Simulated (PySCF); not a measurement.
The aim was a calculation of C2H7AlO3, singlet, geometry from GFN2-xTB (such geometries of metal compounds can be far from the true shape) with PBE/6-31G in PySCF.

The PySCF input:
```python
from pyscf import gto, scf, dft

mol = gto.Mole()
mol.atom = '''
    Al   -0.141370    0.121050    0.429063
    O    -0.442089    0.325623    2.046314
    H    -1.000510    0.892409    2.561168
    O     0.936948   -1.006039   -0.130887
    C     1.869127   -2.030996    0.058923
    H     2.004856   -2.257712    1.118054
    H     1.523293   -2.932973   -0.453761
    H     2.831062   -1.726803   -0.363162
    O    -0.950082    1.079524   -0.657841
    C    -1.207365    1.457653   -1.978179
    H    -0.618939    0.872926   -2.687309
    H    -2.269251    1.309770   -2.194276
    H    -0.961486    2.515936   -2.103677
'''
mol.basis = '6-31g'
mol.charge = 0
mol.spin = 0
mol.verbose = 4
mol.build()

mf = dft.RKS(mol)
mf.xc = 'pbe,lyp'
mf.kernel()
```

Output, abridged:

```
PySCF version 2.14.0

[INPUT] verbose = 4
[INPUT] num. atoms = 13
[INPUT] num. electrons = 56
[INPUT] charge = 0
[INPUT] spin (= nelec alpha-beta = 2S) = 0
[INPUT] symmetry False subgroup None
[INPUT] Mole.unit = angstrom
[INPUT] Symbol           X                Y                Z      unit          X                Y                Z       unit  Magmom
[...]
nuclear repulsion = 299.238392384236
number of shells = 46
number of NR pGTOs = 184
number of NR cGTOs = 72
basis = 6-31g
ecp = {}

******** <class 'pyscf.dft.rks.RKS'> ********
method = RKS
initial guess = minao
damping factor = 0
level_shift factor = 0
DIIS = <class 'pyscf.scf.diis.CDIIS'>
diis_start_cycle = 1
diis_space = 8
diis_damp = 0
SCF conv_tol = 1e-09
SCF conv_tol_grad = None
SCF max_cycles = 50
direct_scf = True
direct_scf_tol = 1e-13
XC library pyscf.dft.libxc version 7.1.2
    S. Lehtola, C. Steigemann, M. J. T. Oliveira, and M. A. L. Marques,  SoftwareX 7, 1–5 (2018)
XC functionals = pbe,lyp
    J. P. Perdew, K. Burke, and M. Ernzerhof,  Phys. Rev. Lett. 77, 3865 (1996)
    J. P. Perdew, K. Burke, and M. Ernzerhof,  Phys. Rev. Lett. 78, 1396 (1997)
    C. Lee, W. Yang, and R. G. Parr,  Phys. Rev. B 37, 785 (1988)
    B. Miehlich, A. Savin, H. Stoll, and H. Preuss,  Chem. Phys. Lett. 157, 200 (1989)
radial grids:
    Treutler-Ahlrichs [JCP 102, 346 (1995); DOI:10.1063/1.469408] (M4) radial grids

becke partition: Becke, JCP 88, 2547 (1988); DOI:10.1063/1.454033
pruning grids: <function nwchem_prune>
grids dens level: 3
symmetrized grids: False
atomic radii adjust function: <function treutler_atomic_radii_adjust>
small_rho_cutoff = 0
Set gradient conv threshold to 3.16228e-05
Initial guess from minao.
tot grids = 158320
init E= -548.599468715176
[...]
cycle= 1 E= -547.689078200187  delta_E= 0.91  |g|= 1.48  |ddm|= 3.31
[...]
cycle= 2 E= -545.938397287433  delta_E= 1.75  |g|= 3.17  |ddm|= 4.35
[...]
cycle= 3 E= -548.116840819387  delta_E= -2.18  |g|= 0.162  |ddm|= 3.49
[...]
cycle= 4 E= -548.115109022397  delta_E= 0.00173  |g|= 0.193  |ddm|= 0.281
[...]
cycle= 5 E= -548.122612483399  delta_E= -0.0075  |g|= 0.0423  |ddm|= 0.164
[...]
cycle= 6 E= -548.122985373754  delta_E= -0.000373  |g|= 0.00906  |ddm|= 0.0403
[...]
cycle= 7 E= -548.123006306962  delta_E= -2.09e-05  |g|= 0.00139  |ddm|= 0.0102
[...]
cycle= 8 E= -548.123006533001  delta_E= -2.26e-07  |g|= 0.00101  |ddm|= 0.00174
[...]
cycle= 9 E= -548.123006732787  delta_E= -2e-07  |g|= 8.61e-05  |ddm|= 0.000838
[...]
cycle= 10 E= -548.123006734794  delta_E= -2.01e-09  |g|= 2.73e-05  |ddm|= 0.000201
[...]
cycle= 11 E= -548.123006735049  delta_E= -2.55e-10  |g|= 1.77e-06  |ddm|= 4.86e-05
[...]
Extra cycle  E= -548.123006735045  delta_E= 4.09e-12  |g|= 3.34e-06  |ddm|= 5.6e-06
converged SCF energy = -548.123006735045
```

Q: What went wrong, and how is it mended?

A: The correlation part of another functional was typed. The run ends without an error, but with the wrong result: -548.12301 Eh against -548.02238 Eh for the correct input (-63.1 kcal/mol). Signs: functional in use pbe,lyp in place of pbe. Mend: 'pbe'.
```diff
 mf = dft.RKS(mol)
-mf.xc = 'pbe,lyp'
+mf.xc = 'pbe'
 mf.kernel()
```
